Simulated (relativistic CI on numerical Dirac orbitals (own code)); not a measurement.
## No⁴⁺ (5f12) in a crystal field

Calculated by Dirac-Coulomb-Breit CI, separate exchange-only KLI orbitals for each configuration, model QED, one configuration in a parametric crystal field, unscaled Slater integrals (own radial code). With so little scaling, terms lie 10 to 35 % too far apart, which can change the order of excited levels.

Field parameters in Wybourne normalisation. The field is a parameter set, without covalency.

S is read from ⟨S²⟩ = S(S + 1).

Levels (cm⁻¹, degeneracy): 0 (1), 81 (1), 334 (1), 334 (1), 435 (1), 768 (1), 868 (1), 1465 (1), 1476 (1), 1627 (1), 1688 (1), 2143 (1).

**Question.** Which field gives this pattern?
A. C2v, B20 = -1310, B22 = 1140, B40 = 100, B42 = -70, B44 = 550, B60 = 2690, B62 = 890, B64 = -1350, B66 = 840 cm⁻¹
B. C2v, B20 = -2280, B22 = 1110, B40 = 1330, B42 = -1680, B44 = -2550, B60 = -1020, B62 = -20, B64 = 1800, B66 = -1750 cm⁻¹
C. C2v, B20 = -2680, B22 = 190, B40 = -40, B42 = 1450, B44 = -1460, B60 = 1830, B62 = -1320, B64 = 1700, B66 = 2380 cm⁻¹

**Answer.** B. C2v, B20 = -2280, B22 = 1110, B40 = 1330, B42 = -1680, B44 = -2550, B60 = -1020, B62 = -20, B64 = 1800, B66 = -1750 cm⁻¹, ground level with S = 0.98.
